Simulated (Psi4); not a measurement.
Psi4 was given this input:
```
memory 2 GB

molecule mol {
-1 2
  B     0.359092    1.092579    0.709708
  H     1.497031    1.004533    1.103389
  H     0.224572    2.014918   -0.057943
  H    -0.426166    1.128521    1.626417
  P    -0.086713   -0.515713   -0.305301
  H     0.265643   -0.118857   -1.739069
  H    -1.417698   -0.312391   -0.677803
  H    -0.638154   -1.443922    0.775986
}

set basis def2-qzvpp
set reference uks

energy('cam-b3lyp')
print_variables()
```

**Question.** What does this run give for the <S^2>, nuclear repulsion energy?

**Answer.** 
```
Quantity                      Result
------------------------  ----------
<S^2>                          0.759
nuclear repulsion energy  58.1481 Eh
```

A gas-phase anion may not be bound at this level; its <S^2> then depends on the basis.

The <S^2> belongs to the state on which the SCF converged, which isn't shown to be the lowest. The nuclear repulsion energy depends on the geometry alone.

**Question.** Roughly what does it cost on one core?

**Answer.** very roughly 80 core-seconds.
